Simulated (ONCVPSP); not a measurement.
**Pa (Z = 91): ONCV pseudisation with BLYP, scalar-relativistic reference atom.**

protactinium, optimised norm-conserving Vanderbilt (ONCV), made with ONCVPSP 4.0.1 (BLYP, scalar-relativistic). Core [Xe] 4f14 5d10 6s2, reference 5f1 6p6 6d2 7s2. Waves: 7s: rc 3.40 bohr, ncon 5, nbas 9, qcut 1.6 1/bohr, 2 projectors, debl 3.6 Ha; 6p: rc 2.05 bohr, ncon 4, nbas 9, qcut 3.8 1/bohr, 1 projector; 6d: rc 3.40 bohr, ncon 5, nbas 9, qcut 5 1/bohr, 2 projectors, debl 1 Ha; 5f: rc 1.90 bohr, ncon 4, nbas 9, qcut 10.2 1/bohr, 2 projectors, debl 0.6 Ha. Local part: polynomial inside 1.80 bohr (lpopt 3, dvloc0 0 Ha). Core correction: polynomial model core, fcfact 0.5.

All-electron outer shells of the reference configuration (BLYP, scalar-relativistic, ld1.x):

| shell | level (eV) | outermost node (bohr) | outermost maximum (bohr) |
| --- | --- | --- | --- |
| 6s | -48.16 | 0.80 | 1.37 |
| 6p | -24.16 | 0.90 | 1.63 |
| 5f | -4.90 | 0.45 | 1.09 |
| 7s | -4.35 | 1.77 | 3.41 |
| 6d | -2.92 | 1.09 | 2.37 |

Calculated quality:

| Quantity | Value |
| --- | --- |
| Cutoffs needed | 36 Ha and 63 Ha (the cutoffs (Ha) at which the residual kinetic energy of the hardest occupied pseudo-wave falls to 1 and 0.1 mHa per electron) |
| Ghost test | ghosts flagged at negative energy: s at -16.1 eV; GHOST(+) flagged for s at 104.8 eV; a true bound ghost makes a file unfit for plane-wave use |
| Largest excitation error | -297 meV (all-electron minus pseudo) for 5f2 6p6 6d1 7s0, out of 4 test configurations |
| rms error of d²Exc/dni dnj | 10.74 mHa without and 1.41 mHa with the model core |

Generation and tests took about 9.2 s on one core of a shared server CPU.
